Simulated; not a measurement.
Consider the substitution at a C–Si bond: `N#C[SiH2]P` + NH₃ → `N#CN` + `[SiH3]P`.

Program: an electronic-structure code. Geometries: PBE0-D4/def2-TZVP. ΔE: electronic, gas phase. CBS: MP2 limit from def2 TZ/QZ plus the TZ coupled-cluster correction, frozen cores. This one scheme is used for every species. Functionals use def2-TZVPP. Each species was taken in one conformer, which may not be the lowest.

`N#C[SiH2]P`:

Cartesian coordinates in Å:
```
N -2.707 0.874 0.729
C -1.601 0.796 0.419
Si 0.174 0.619 -0.072
P 0.449 -1.500 -0.764
H 0.975 1.017 1.109
H 0.408 1.555 -1.196
H 0.439 -2.007 0.563
H 1.863 -1.355 -0.787
```

NH₃:

Z-matrix (Å, degrees):
```
N
H 1 1.013
H 1 1.013 2 107.1
H 1 1.013 2 107.1 3 -114.5
```

`N#CN`:

Cartesian coordinates in Å:
```
N -0.642 1.666 -0.661
C -0.307 0.637 -0.261
N 0.023 -0.571 0.201
H 0.565 -1.140 -0.431
H 0.361 -0.591 1.152
```

`[SiH3]P`:

Z-matrix (Å, degrees):
```
Si
P 1 2.255
H 1 1.487 2 113.9
H 1 1.486 2 108.0 3 -121.2
H 1 1.486 2 108.0 3 121.2
H 2 1.421 1 93.8 3 -46.7
H 2 1.421 1 93.8 3 47.0
```

Problem. Is it downhill or uphill in electronic energy at CCSD(T)/CBS, and by how much? (Estimate.)

Solution. The calculation gave: Uphill: ΔE = +0.93 eV.

Problem. What do these levels give: B2PLYP, BHLYP, HF/def2-SVP, CCSD(T)/def2-SVP, HF/def2-TZVPP, HF/CBS(def2)? (An estimate is asked.)

Solution. The calculation gave: B2PLYP 0.82, BHLYP 0.74, HF/def2-SVP 0.57, CCSD(T)/def2-SVP 0.66, HF/def2-TZVPP 0.76, HF/CBS(def2) 0.77 eV.

Largest T1 diagnostic among the species: 0.014.

The D4 term adds +0.03 eV with B3LYP and +0.02 eV with PBE0; it sums over pairs of atoms, weighted by their polarisabilities, and B3LYP, whose exchange is more repulsive, gets the larger term. Leaving LDA and LC-ωPBE aside and taking each functional with its dispersion term where it has one, the values, not all of them listed here, spread over 0.14 eV, from PBE-D4 to ωB97M-V. LDA lies −0.13 eV from PBE without D4.

B3LYP here is the variant with VWN-RPA as its local correlation; programs differ in this.

Wall times of runs on species here (4 to 8 atoms): CCSD(T)/def2-SVP single point (4 runs), 0.5 to 2.4 s each; PBE-D4/def2-TZVPP single point (4 runs), 0.85 to 2.9 s each; LC-wPBE/def2-TZVPP single point (4 runs), 0.75 to 3 s each; wB97M-V/def2-TZVPP single point (4 runs), 1.9 to 13 s each; CCSD(T)/def2-TZVPP single point (4 runs), 1.6 to 66 s each; PBE0-D4/def2-TZVP vibrational analysis (4 runs), 7.5 s to 1.8 min each. They ran on 2 to 4 threads of various AMD EPYC and Arm Neoverse processors (where recorded). Some hosts were shared, and the program was a development build.
